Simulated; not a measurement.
Question: The table gives one normalised radial function P(r) = r R(r) (large component) of Bk in [Rn] 5f9 7s2 (r in bohr). All-electron calculation, Dirac Kohn-Sham, PBE, spin-unpolarised, spherical densities, point nucleus; open shells fill j = l - 1/2 first. Program: a radial shooting solver on a logarithmic mesh with Libxc functionals.

| r | P |
|---|---|
| 0.001004 | 0.0000 |
| 0.001404 | 0.0000 |
| 0.001965 | 0.0000 |
| 0.002728 | 0.0000 |
| 0.003817 | 0.0000 |
| 0.005342 | 0.0000 |
| 0.007415 | 0.0000 |
| 0.01038 | 0.0002 |
| 0.01452 | 0.0006 |
| 0.02016 | 0.0019 |
| 0.02821 | 0.0059 |
| 0.03916 | 0.0170 |
| 0.05479 | 0.0461 |
| 0.07667 | 0.1113 |
| 0.1064 | 0.2267 |
| 0.1489 | 0.3834 |
| 0.2084 | 0.4848 |
| 0.2893 | 0.3745 |
| 0.4049 | -0.0341 |
| 0.5665 | -0.5770 |
| 0.7865 | -0.9138 |
| 1.101 | -0.8980 |
| 1.54 | -0.6551 |
| 2.138 | -0.3922 |
| 2.992 | -0.1979 |
| 4.186 | -0.0880 |
| 5.811 | -0.0336 |
| 8.132 | -0.0097 |
| 11.38 | -0.0019 |
| 15.8 | -0.0002 |

Which n and l does it have? It may be an empty orbital.

Answer: n = 5, l = 3: the number of nodes gives n - l - 1 = 1, the rise at small r points to l (this Dirac orbital starts as r^gamma with gamma = sqrt((l + 1)^2 - (Z/c)^2) = 3.94; the j = 7/2 orbital of l + 1 starts with the same power, but with a smaller coefficient, and then steepens), and the extent must fit the shell. The curve is that of 5f7/2; the two j differ most near the nucleus, where j = l - 1/2 has the larger amplitude, and in heavy atoms j = l - 1/2 is also the more compact. 5f7/2: eigenvalue -2.603 eV, 1 radial node at r = 0.396 bohr, <r> = 1.29 bohr, 90 % of the charge inside 2.14 bohr.

Timing: the calculation behind this took 0.28 s of wall time on one thread (processor not recorded).
